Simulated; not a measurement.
`F[SiH]([SiH3])[CH2][AlH2]` + `C=C[Si](O)(O)O` → `C=C[Si](O)(O)O[SiH3]` + `F[SiH2][CH2][AlH2]`  (cleavage of the Si–Si bond)

Calculated with an electronic-structure code (gas phase, PBE0-D4/def2-TZVP geometries, no zero-point term in ΔE). CBS: MP2 limit from def2 TZ/QZ plus the TZ coupled-cluster correction, frozen cores. DFT in def2-TZVPP. B3LYP here is the variant with VWN-RPA as its local correlation; programs differ in this. Each species was taken in one conformer, which may not be the lowest.

| species | B3LYP energy (Eh) |
| --- | --- |
| `F[SiH]([SiH3])[CH2][AlH2]` | -964.38927 |
| `C=C[Si](O)(O)O` | -595.30680 |
| `C=C[Si](O)(O)O[SiH3]` | -886.07139 |
| `F[SiH2][CH2][AlH2]` | -673.66717 |

Question: Work out ΔE.

Answer: ΔE = (-886.07139) + (-673.66717) − (-964.38927) − (-595.30680) = -0.04249 Eh = -111.6 kJ/mol. CCSD(T)/CBS gives -104.6 kJ/mol.

Largest T1 diagnostic among the species: 0.012.

The D4 term adds +5.6 kJ/mol with B3LYP and +2.6 kJ/mol with PBE0; it sums over pairs of atoms, weighted by their polarisabilities, and B3LYP, whose exchange is more repulsive, gets the larger term. In def2-TZVPP, CCSD(T) changes the Hartree–Fock value by +46.6 kJ/mol (the triples alone add +6.9 kJ/mol) and MP2 changes it by +38.8 kJ/mol. From PBE to PBE0 (25 % exact exchange), in def2-TZVPP and without D4, ΔE moves by −11.2 kJ/mol.

Wall-clock times of runs on species here (10 to 15 atoms): PBE0-D4/def2-TZVPP single point (4 runs), 3.8 to 6 s each on 2 to 4 threads, plus one NVIDIA H100 GPU for one of the runs; CCSD(T)/def2-TZVPP single point (4 runs), 11 s to 6.3 min each on 2 to 4 threads, plus one NVIDIA H100 GPU for one of the runs. They ran on AMD EPYC 7R13 or Arm Neoverse V1. The hosts and some GPUs were shared, and the program was a development build.
